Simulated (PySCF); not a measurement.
Positional isomers: thiophene fluoro+boryl. All species are isolated molecules in the gas phase. One relaxed conformer stands for each flexible species; it need not be the lowest. Strings in code marks are SMILES.

These are PySCF with PBE-D3(BJ)/def2-TZVP // B3LYP-D3(BJ)/def2-SVP values and carry that method's errors. Delta-SCF ions had no search for a lower state. Excitations are Tamm–Dancoff values on a coarser integration grid. The basis has no diffuse functions, so Rydberg states are missing or too high.

```
species        S1–T1 gap (TDA) (eV)  vertical ionisation energy (Delta-SCF) (eV)  HOMO (eV)  T1 excitation (TDA) (eV)  S1 oscillator strength
-------------  --------------------  -------------------------------------------  ---------  ------------------------  ----------------------
`Bc1ccc(F)s1`                  1.62                                         9.16      -6.34                      2.92                   0.049
`Bc1ccsc1F`                    0.92                                         8.98      -6.10                      2.91                   0.012
`Bc1cscc1F`                    0.71                                         9.10      -6.17                      2.94                   0.014
`Bc1sccc1F`                    1.22                                         9.24      -6.36                      2.94                   0.041
```
